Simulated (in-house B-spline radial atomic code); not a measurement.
How numerical settings move a run on Md II (Md+), [Rn] 5f13 7s1. Computed with a B-spline radial code for spherical atoms: Dirac-Kohn-Sham LDA VWN5, spherical fractional occupations, Fermi nucleus of rms radius 5.89206 fm.

Command:
```bash
python run_scf.py task.json out
```
Settings of the sound reference run:
```
Z                101
electrons        100
configuration    [Rn] 5f13 7s1
hamiltonian      dirac
method           lda,vwn
spin_polarised   False
nucleus          fermi
rms_radius       5.892057
mass_number      258
atomic_mass      258.0984
speed_of_light   137.036
knot_spacing     0.22
spline_order     8
gauss_points     12
box_radius       35.29
max_iterations   70
damping          0.5
damped_steps     3
diis_vectors     10
tolerance        1e-08
start            Thomas-Fermi
```

Cost of the run: 2.2 s on 1 thread of Intel(R) Xeon(R) Platinum 8259CL CPU @ 2.50GHz, with other jobs on the host.

It converges in 10 iterations to -35793.649854 hartree, with 7s1/2 at -9.98812 eV. The other runs change the listed settings, some to values that make no sense; their results aren't properties of the atom or ion. Radii are in bohr (the nuclear one in fm), a minus after a letter asks for a j subshell, and «unchanged» means within 1e-8 hartree. The run stops when the residual is below 10 × tolerance × max(1, Z/10), or a noise floor if that is larger, and the energy moves by less than 1e-8 × √|E| hartree; so very loose and very tight tolerances often act alike.

| changed settings | outcome |
| --- | --- |
| gauss_points = 5 | converged in 10 iterations, energy -7.35e-06 hartree from the reference |
| knot_spacing = 0.4, box_radius = 10.59, max_iterations = 12, start = bare nucleus | not converged after 12 iterations, last residual 1.2e-05, last energy +4.65e-02 hartree from the reference |
| gauss_points = 3 | converged in 10 iterations, energy +5.95e-02 hartree from the reference, 7s1/2 level -5.1e-05 eV |
| first_knot = 0.00297 | converged in 10 iterations, energy +1.47e+01 hartree from the reference, 7s1/2 level +7.7e-03 eV |
| gauss_points = 4 | converged in 10 iterations, energy +1.53e-04 hartree from the reference |
| gauss_points = 16 | converged in 10 iterations, energy unchanged |
| first_knot = 9.9e-05 | converged in 10 iterations, energy -1.04e-04 hartree from the reference |
| first_knot = 0.0297 | converged in 10 iterations, energy +4.45e+02 hartree from the reference, 7s1/2 level +1.1e-01 eV |
| electrons = 101, configuration = [Rn] 5f13 7s1 8p-1, max_iterations = 60 | converged in 12 iterations to -35793.7124 hartree, a different physical problem (warning: 8p1/2 reaches the box edge) |
| spline_order = 4, max_iterations = 60, damping = 0.2, tolerance = 0.0001 | converged in 12 iterations, energy +3.64e-02 hartree from the reference, 7s1/2 level +9.7e-04 eV |
| damped_steps = 8 | converged in 14 iterations, energy unchanged, 7s1/2 level +2.6e-05 eV |
| first_knot = 9.9e-06 | converged in 10 iterations, energy +3.79e-06 hartree from the reference |
| electrons = 102, configuration = [Rn] 5f13 7s3, max_iterations = 60 | stopped with error: shell 7s holds at most 2 electrons |
| damped_steps = 0 | converged in 9 iterations, energy unchanged, 7s1/2 level +1.7e-05 eV |
| first_knot = 0.00099 | converged in 10 iterations, energy -7.35e-01 hartree from the reference, 7s1/2 level -4.3e-04 eV |
| spline_order = 4, first_knot = 0.0297, max_iterations = 3, damped_steps = 30 | not converged after 3 iterations, last residual 4.5e-02, last energy +2.93e+03 hartree from the reference |

(1) What happens with first_knot = 0.0099?

(2) What happens with damped_steps = 1?

(3) What happens with damped_steps = 30?

(4) What happens with knot_spacing = 0.4, max_iterations = 75, damping = 0.8, damped_steps = 1, tolerance = 1e-06?

## Answers

(1) Converged in 10 iterations, energy +4.77e+01 hartree from the reference, 7s1/2 level +1.6e-02 eV.

(2) Converged in 10 iterations, energy unchanged, 7s1/2 level +1.6e-05 eV.

(3) Converged in 33 iterations, energy unchanged, 7s1/2 level +1.6e-05 eV.

(4) Converged in 8 iterations, energy +4.99e-02 hartree from the reference, 7s1/2 level +6.5e-04 eV.
